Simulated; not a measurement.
Basis sets compared for the cluster C₁₀ (the lowest singlet isomer of a short search). Total charge 0; singlet. Geometry PBE-D4/def2-SVP. The program on 4 threads of Arm Neoverse V2 on a shared host; times are rough, and most runs start from earlier orbitals.

| atom | x (Å) | y (Å) | z (Å) |
| --- | --- | --- | --- |
| C1 | 1.3989 | -1.6296 | 0.3682 |
| C2 | -1.3430 | 1.4257 | 0.9627 |
| C3 | 0.8500 | -1.1190 | 1.4370 |
| C4 | -0.0848 | 0.3069 | -1.9865 |
| C5 | -1.2918 | 1.5048 | -0.3395 |
| C6 | 0.0918 | -0.3336 | 2.1533 |
| C7 | -0.7140 | 0.6222 | 1.7771 |
| C8 | 0.7737 | -0.6751 | -1.9270 |
| C9 | -0.9206 | 1.2128 | -1.5565 |
| C10 | 1.2397 | -1.3151 | -0.8888 |

LC-ωPBE has ω = 0.4 bohr⁻¹. B3LYP takes the VWN-RPA correlation. The restricted singlet is unstable towards broken spin symmetry in Hartree–Fock (as tested in another run); at PBE-D4/def2-SVP, PBE-D4/def2-TZVP, PBE-D4/def2-TZVPD, B3LYP-D4/6-31G and others this wasn't settled. The structure comes from a short search, and lower isomers may exist.

Binding counts from free atoms (C triplet) in the same basis, without a counterpoise term.

```
                         level  functions  energy (Eh)  HOMO (eV)  LUMO (eV)  binding per atom (eV)  wall time
               PBE-D4/def2-SVP        140    -379.9642      -6.69      -3.01                   6.67        2 s
PBE-D4/def2-TZVP (with forces)        310    -380.3687      -6.76      -3.10                   6.56      4.9 s
                B3LYP-D4/6-31G         90    -380.5929      -7.22      -2.17                   5.87      1.6 s
            B3LYP-D4/def2-TZVP        310    -380.8251      -7.50      -2.53                   6.07      6.5 s
              PBE0-D4/def2-SVP        140    -379.9330      -7.68      -2.30                   6.33      2.4 s
             PBE0-D4/def2-TZVP        310    -380.3360      -7.69      -2.34                   6.21        9 s
             LC-ωPBE/def2-TZVP        310    -380.4049      -9.93      -0.52                   5.94      5.5 s
```

Task: Estimate the rows for PBE-D4/def2-TZVPD, PBE0-D4/def2-TZVPD, LC-ωPBE/def2-TZVPD.

Result: 
```csv
level,functions,energy (Eh),HOMO (eV),LUMO (eV),binding per atom (eV),wall time
PBE-D4/def2-TZVPD,370,-380.3695,-6.78,-3.13,6.56,7 s
PBE0-D4/def2-TZVPD,370,-380.3367,-7.70,-2.37,6.21,9.5 s
LC-ωPBE/def2-TZVPD,370,-380.4056,-9.94,-0.53,5.94,9 s
```
